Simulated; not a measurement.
`C[SiH](F)OCF`, relaxed with RKS PBE0-D4/def2-TZVP from a PBE-D4/def2-SVP geometry. The force threshold is 0.005 eV/Å; the program also tests the step.

Total charge 0; spin multiplicity 1.

Start:

```xyz
12

C    -1.224   -1.081   -0.584
Si    0.508   -0.465   -0.868
F     0.452    0.765   -1.954
O     1.212    0.139    0.543
C     0.746    1.227    1.259
F    -0.542    1.000    1.730
H    -1.675   -1.469   -1.519
H    -1.854   -0.259   -0.191
H    -1.221   -1.895    0.170
H     1.479   -1.489   -1.354
H     1.411    1.378    2.137
H     0.708    2.148    0.631
```

| step | energy (eV) | largest force (eV/Å) | largest move (Å) |
| --- | --- | --- | --- |
| 1 | -17524.7934 | 1.244 | 0.000 |
| 2 | -17524.8645 | 0.750 | 0.032 |
| 3 | -17524.8876 | 0.053 | 0.038 |
| 4 (rejected) | -17524.8867 | 0.239 | 0.031 |
| 5 | -17524.8887 | 0.023 | 0.015 |
| 6 | -17524.8895 | 0.017 | 0.033 |
| 7 | -17524.8897 | 0.020 | 0.012 |
| 8 | -17524.8898 | 0.047 | 0.014 |
| 9 | -17524.8899 | 0.029 | 0.016 |
| 10 | -17524.8899 | 0.008 | 0.013 |
| 11 | -17524.8899 | 0.009 | 0.008 |
| 12 | -17524.8899 | 0.006 | 0.007 |
| 13 | -17524.8900 | 0.003 | 0.006 |

End:

```xyz
12

C    -1.229   -1.117   -0.604
Si    0.472   -0.446   -0.829
F     0.405    0.776   -1.862
O     1.139    0.118    0.567
C     0.779    1.248    1.257
F    -0.509    1.132    1.737
H    -1.621   -1.499   -1.550
H    -1.903   -0.341   -0.233
H    -1.221   -1.934    0.121
H     1.446   -1.431   -1.341
H     1.441    1.356    2.119
H     0.802    2.138    0.619
```

Run time 44 s (4 threads of an Arm Neoverse V2 on a shared host); peak host memory 0.65 GiB.
